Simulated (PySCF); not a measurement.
A made-up structure of CH2OSSi, singlet:

Si1  (0.011, -0.603, 0.224)
C2  (0.234, 1.032, -0.366)
O3  (0.252, -1.374, 1.278)
S4  (-0.013, -2.271, -0.216)
H5  (-0.298, 1.153, -1.275)
H6  (0.053, 1.756, 0.386)
(Å)

It is relaxed with PBE-D4/def2-SVP and then PBE0-D4/def2-TZVP (PySCF 2.14 with density fitting (its default auxiliary sets; JK sets also for MP2 and CCSD(T))). Atoms count as bonded within 1.22 times the sum of their covalent radii (H–H: 0.88 Å). The end point is not checked to be a true minimum.

Question: Does its bonding change? (A judgement: the text doesn't fix the answer.)

Answer: Computed: No: no bond forms or breaks.

Where it ends: The first stage lowers the energy by 5.67 eV in 19 steps. It ends as CH₂OSSi ([CH2][Si]1[O][S]1):
Si1  (0.034, -0.458, 0.118)
C2  (-0.083, 1.151, -0.337)
O3  (0.353, -1.456, 1.379)
S4  (-0.013, -2.485, -0.074)
H5  (-0.340, 1.411, -1.355)
H6  (0.097, 1.944, 0.377)
(Å)

Labels in which every atom is bracketed show which atoms are joined, not bond orders.

For scale, one of the runs: PBE0-D4/def2-TZVP relaxation, 148 basis functions, launched by `OMP_NUM_THREADS=2 python run.py`. Hardware: 2 CPU threads of an AMD EPYC 7B13, shared host. Wall time 56 s; peak host memory 1.4 GiB.
